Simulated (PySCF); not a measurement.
Geometries of 3 isomers of C3H6O2Si, from PBE0-D3(BJ)/def2-SVP geometry optimisation, gas phase in PySCF. One conformer each, no zero-point energy, no frequencies.

Question: Which isomer lies lowest at this level?
A.
```xyz
12
angstrom
O     -2.822    0.407   -0.977
C     -2.467   -0.696   -0.626
C     -1.140   -1.026   -0.101
C     -0.220   -0.051    0.020
O      1.004   -0.251    0.500
Si     2.297    0.839    0.488
H     -3.171   -1.565   -0.692
H     -0.907   -2.054    0.187
H     -0.488    0.973   -0.280
H      3.114    0.521    1.685
H      1.748    2.225    0.545
H      3.089    0.648   -0.759
```
B.
```xyz
12
angstrom
C      1.368    0.834   -0.601
C      0.341    0.025    0.105
C      0.392   -0.650    1.276
O     -0.794   -1.293    1.550
Si    -1.341   -0.734   -0.002
O     -2.737    0.141    0.033
H      2.298    0.905   -0.015
H      1.626    0.400   -1.581
H      1.017    1.861   -0.794
H      1.203   -0.781    2.005
H     -1.615   -1.853   -0.931
H     -2.729    0.947    0.560
```
C.
```xyz
12
angstrom
C      2.401   -0.084   -0.777
C      1.421   -0.484    0.041
Si     0.042    0.630    0.605
C     -1.623   -0.278    0.247
O     -1.704   -1.459    0.026
O     -2.699    0.520    0.300
H      2.450    0.940   -1.166
H      3.200   -0.760   -1.099
H      1.415   -1.525    0.388
H      0.090    1.938   -0.111
H      0.063    0.868    2.081
H     -3.475   -0.044    0.133
```

Answer: B. That is `CC1=CO[Si@H]1O`, 30.2 kcal/mol below the next.

```csv
SMILES,atoms numbered as above,E (Eh),relative (kcal/mol),relative (kJ/mol),dipole (D)
CC1=CO[Si@H]1O,[CH3:1][C:2]1=[CH:3][O:4][Si@H:5]1[OH:6],-557.19862,0.0,0.0,2.14
O=C/C=C/O[SiH3],[O:1]=[CH:2]/[CH:3]=[CH:4]/[O:5][SiH3:6],-557.15047,30.2,126.4,3.32
C=C[SiH2]C(=O)O,[CH2:1]=[CH:2][SiH2:3][C:4](=[O:5])[OH:6],-557.14718,32.3,135.0,0.93
```

As drawn, the lowest has a four-membered ring and an Si–O bond, which the highest lacks; the highest has a C=O bond and a C(=O)–O unit, which the lowest lacks.

Cost: 3 timed runs behind this (PBE0-D3(BJ)/def2-SVP geometry optimisation; inputs of 12 atoms) took 37 to 60 s of wall time each, on one thread of Arm Neoverse V2 (where recorded). Some hosts were shared with other jobs.
